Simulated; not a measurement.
Values are calculated unless marked as measured or tabulated.
Ionisation ladder of erbium, from Er XLV to Er LXVI. Each ion is in the ground configuration listed by NIST, and IE = E(next ion) - E(this ion). Level of theory: scalar-relativistic Kohn-Sham, PBE, spin-polarised, spherical densities, finite nucleus; open shells are filled with parallel spins first (spin-orbit coupling, left out, can overturn this in heavy ions); Fermi nuclear charge, rms radius 5.2516 fm (a radial shooting solver on a logarithmic mesh with Libxc functionals).

species,configuration,E (hartree),"IE, Delta-SCF (eV)",-e(HOMO) (eV),HOMO,"IE, NIST (eV)",kind,error (eV)
Er XLV,[Ar] 3d6,-11577.4155,3630.0,3573.9,3d down,3624,theory,+6.0
Er XLVI,[Ar] 3d5,-11444.0156,3779.7,3721.4,3d up,3742,theory,+37.7
Er XLVII,[Ar] 3d4,-11305.1149,3900.1,3841.2,3d up,3916,theory,-15.9
Er XLVIII,[Ar] 3d3,-11161.7891,4021.5,3962.2,3d up,4038,theory,-16.5
Er XLIX,[Ar] 3d2,-11014.0014,4143.8,4084.1,3d up,4170,theory,-26.2
Er L,[Ar] 3d1,-10861.7201,4266.7,4206.7,3d up,4294,theory,-27.3
Er LI,[Ar],-10704.9212,4714.1,4662.2,3p,4639,theory,+75.1
Er LII,[Ne] 3s2 3p5,-10531.6796,4822.1,4770.6,3p down,4748,theory,+74.1
Er LIII,[Ne] 3s2 3p4,-10354.4691,4928.5,4877.9,3p down,4866,theory,+62.5
Er LIV,[Ne] 3s2 3p3,-10173.3498,5069.6,5016.0,3p up,4978,theory,+91.6
Er LV,[Ne] 3s2 3p2,-9987.0471,5180.3,5127.1,3p up,5329,theory,-148.7
Er LVI,[Ne] 3s2 3p1,-9796.6744,5289.3,5237.1,3p up,5455,theory,-165.7
Er LVII,[Ne] 3s2,-9602.2954,5713.3,5664.5,3s,5695,theory,+18.3
Er LVIII,[Ne] 3s1,-9392.3370,5832.6,5783.3,3s up,5815,theory,+17.6
Er LIX,[Ne],-9177.9938,13213.5,13069.4,2p,12918,theory,+295.5
Er LX,[He] 2s2 2p5,-8692.4079,13511.1,13368.0,2p down,13217,theory,+294.1
Er LXI,[He] 2s2 2p4,-8195.8849,13803.8,13663.6,2p down,13548,theory,+255.8
Er LXII,[He] 2s2 2p3,-7688.6053,14200.2,14050.4,2p up,13855,theory,+345.2
Er LXIII,[He] 2s2 2p2,-7166.7560,14507.4,14358.5,2p up,15146,theory,-638.6
Er LXIV,[He] 2s2 2p1,-6633.6190,14809.3,14663.5,2p up,15511,theory,-701.7
Er LXV,[He] 2s2,-6089.3857,16009.0,15894.4,2s,15971,theory,+38.0
Er LXVI,[He] 2s1,-5501.0650,16309.1,16192.5,2s up,16274.6,theory,+34.5

Reference values: NIST Atomic Spectra Database (exp. = measured, semi-emp. = semi-empirical, theory = theoretical value adopted there). The ionisation energy per charge of the ion left behind rises most, in proportion, at Er LIX ([Ne]), from 100.56 to 223.96 eV. Open shells are spherical and high-spin; term and fine-structure splittings are not resolved. Spin-orbit splitting is averaged out at the scalar-relativistic level.

Timing: 23 timed runs behind this needed 0.06 to 0.16 s of wall time each (median 0.13 s), on one thread (processor not recorded).
